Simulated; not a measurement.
Program: an electronic-structure code. Geometries: PBE0-D4/def2-TZVP. ΔE: electronic, gas phase. CBS: MP2 limit from def2 TZ/QZ plus the TZ coupled-cluster correction, frozen cores. DFT in def2-TZVPP. For Ga outer-core shells are correlated without core-valence functions, which leaves a few kJ/mol of doubt a bond. Scalar relativity is left out up to krypton. One conformer a species, not always the lowest.

Consider the ligand exchange at a Ga–C bond: `[GaH2][CH]1BO1` + `CCN` → `CC[NH][GaH2]` + `B1CO1`.

`[GaH2][CH]1BO1`:

```xyz
8

Ga   -0.677   -0.670   -1.189
C     0.548    0.321   -0.038
B     0.265    0.656    1.419
O     1.052   -0.388    1.229
H    -1.359   -1.967   -0.636
H    -0.987   -0.099   -2.616
H     1.355    0.893   -0.498
H    -0.197    1.254    2.330
```

`CCN`:

Cartesian coordinates in Å:
```
C 0.971 0.327 0.318
C -0.345 0.328 -0.445
N -1.249 -0.771 -0.147
H 1.595 1.182 0.041
H 1.541 -0.584 0.113
H 0.797 0.376 1.397
H -0.146 0.314 -1.521
H -0.881 1.263 -0.252
H -1.483 -0.776 0.839
H -0.800 -1.658 -0.341
```

`CC[NH][GaH2]`:

Z-matrix (Å, degrees):
```
C
C 1 1.520
H 1 1.094 2 110.9
H 1 1.094 2 111.1 3 -119.8
H 1 1.093 2 110.7 3 119.6
N 2 1.445 1 113.3 3 -59.5
H 2 1.095 1 109.4 3 179.7
H 2 1.099 1 109.1 3 64.1
Ga 6 1.815 2 127.7 1 -115.3
H 6 1.009 2 112.8 1 62.0
H 9 1.562 6 115.9 2 -1.8
H 9 1.561 6 116.8 2 178.6
```

`B1CO1`:

```xyz
6

B    -0.803    0.332    0.000
C     0.591   -0.222   -0.176
O    -0.179   -0.063    1.102
H    -1.852    0.800   -0.284
H     1.469    0.416   -0.216
H     0.775   -1.263   -0.425
```

```
    level  ΔE (kJ/mol)
revPBE-D4        -59.6
   B2PLYP        -65.4
```

(1) What does CCSD(T)/CBS give? (Best estimate.)

Largest T1 diagnostic among the species: 0.016.

Results:

(1) The program gave: -64.4 kJ/mol. The listed levels differ from it by 4.8, -1.0 kJ/mol.

At CCSD(T), def2-SVP lies −12.3 kJ/mol from the extrapolated value and def2-TZVPP −0.8 kJ/mol. Leaving LDA and LC-ωPBE aside and taking each functional with its dispersion term where it has one, the values, not all of them listed here, spread over 7.6 kJ/mol, from CAM-B3LYP-D4 to revPBE-D4. LDA lies −8.0 kJ/mol from PBE without D4.

CCSD(T)/CBS has its own doubt, a few kJ/mol and more with outer-core shells, so smaller differences from it don't rank the levels.

Wall-clock times of runs on species here (6 to 12 atoms): revPBE-D4/def2-TZVPP single point (4 runs), 0.9 to 3.9 s each; PBE0-D4/def2-TZVPP single point (4 runs), 1.1 to 6 s each; CAM-B3LYP-D4/def2-TZVPP single point (4 runs), 1.3 to 7.5 s each; CCSD(T)/def2-SVP single point (4 runs), 0.65 to 13 s each; PBE0-D4/def2-TZVP relaxation (4 runs), 7.5 to 72 s each; PBE0-D4/def2-TZVP vibrational analysis (4 runs), 29 s to 5.7 min each. They ran on 2 to 4 threads of various Arm Neoverse and Intel Xeon processors (where recorded). Some hosts were shared with other jobs. The program was a development build.
